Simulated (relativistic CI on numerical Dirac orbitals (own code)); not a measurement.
**Es13+: q coefficients and field-shift factors**

These numbers are calculated, not measured: Dirac-Coulomb-Breit CI, separate exchange-only KLI orbitals for each configuration, derivatives by finite differences, unscaled Slater integrals, QED left out (own radial code, finite nucleus).

CI space (outside the closed core [Xe] 4f14 5d10 6s2): 5f⁴6p², 5f⁵7s. The list is cut by size and lacks configurations that can hold low levels.

With x = (α/α₀)² − 1 an excitation energy changes as ω = ω₀ + qx; K = 2q/ω₀ is the relative enhancement. Terms are leading LS components, so labels can repeat. The field-shift factor is F = δν/δ⟨r²⟩ for the transition from the lowest level.

Lowest level 5f⁴6p² ⁵I4.

```csv
Level,ω₀ (cm⁻¹),q (cm⁻¹),F (GHz/fm²)
5f⁴6p² ⁵I5,14832.8,15310,4.22
5f⁴6p² ³F2,18129.4,-3262,0.315
5f⁴6p² ⁵I6,25349.6,20250,6.56
5f⁴6p² ⁵F1,28357.6,13670,4.58
5f⁴6p² ³G4,28539.2,9393,4.3
5f⁴6p² ⁵I7,31539.1,17850,7.04
5f⁴6p² ⁵F3,33368.2,13990,5.42
5f⁴6p² ⁵G2,34030.0,13950,4.56
5f⁴6p² ⁵G3,35625.9,13910,4.59
5f⁴6p² ³K8,35632.3,14980,6.98
5f⁴6p² ⁷P2,37568.4,16540,6.37
5f⁴6p² ³G5,43347.5,17590,7.23
5f⁴6p² ³K6,43554.4,24400,9.3
```

At this charge energies of transitions that change n are usually good to better than 1 %, and those within a shell (Δn = 0) to a few per cent. Terms inside the open d or f shell come out 10 to 20 % too wide with unscaled integrals. Levels and lines within the n = 5 or 6 shells can be off by up to 10 % or somewhat more, and those that change n by about 2 %, since core polarisation is missing.

Task: Which transition from the lowest level has the largest |K|?

Result: 5f⁴6p² ⁵I5 at 14832.8 cm⁻¹, K = 2.06.
